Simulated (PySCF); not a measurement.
B₃H₅N₃, charge +1, multiplicity 1. Atoms are numbered in the order given.

```xyz
11

B      0.0000     0.0000     1.2112
N      0.0000    -1.2848     0.8322
B      0.0000    -1.2809    -0.6624
N      0.0000     0.0000    -1.2881
B      0.0000     1.2809    -0.6624
N      0.0000     1.2848     0.8322
H      0.0000    -2.1556     1.3560
H      0.0000    -2.3273    -1.2354
H      0.0000     0.0000    -2.3071
H      0.0000     2.3273    -1.2354
H      0.0000     2.1556     1.3560
```
Charge +1, spin multiplicity 1.

Geometry: B3LYP-D3(BJ)/def2-SVP. The spin state was assumed, not searched. The isomer is the one that the SMILES or the coordinates give; other isomers of the formula were not compared.

Computed with r2SCAN/def2-TZVP (PySCF).

ESP charges are fitted to the potential on shells at 1.4 to 2.0 van der Waals radii. Atomic charges (e):

```csv
atom,IAO,meta-Löwdin,ESP fit,Löwdin
B1,0.67,0.56,1.04,-0.24
N2,-0.48,-0.34,-0.87,0.35
B3,0.29,0.21,0.61,-0.36
N4,-0.46,-0.34,-0.77,0.29
B5,0.29,0.21,0.61,-0.36
N6,-0.48,-0.34,-0.87,0.35
H7,0.36,0.32,0.48,0.26
H8,0.06,0.06,-0.05,0.09
H9,0.33,0.30,0.40,0.26
H10,0.06,0.06,-0.05,0.09
H11,0.36,0.32,0.48,0.26
```

**Question.** Give the Mayer and Wiberg (Löwdin basis) orders of the bonds. (An estimate is asked for; the answer gives what the named calculation found.)

**Answer.** 
| bond | Mayer | Wiberg |
|---|---|---|
| B1–N2 | 1.55 | 1.79 |
| N2–B3 | 0.96 | 1.26 |
| B3–N4 | 1.27 | 1.53 |
| N4–B5 | 1.27 | 1.53 |
| B1–N6 | 1.55 | 1.79 |
| B5–N6 | 0.96 | 1.26 |
| N2–H7 | 0.88 | 0.78 |
| B3–H8 | 0.96 | 0.86 |
| N4–H9 | 0.89 | 0.76 |
| B5–H10 | 0.96 | 0.86 |
| N6–H11 | 0.88 | 0.78 |
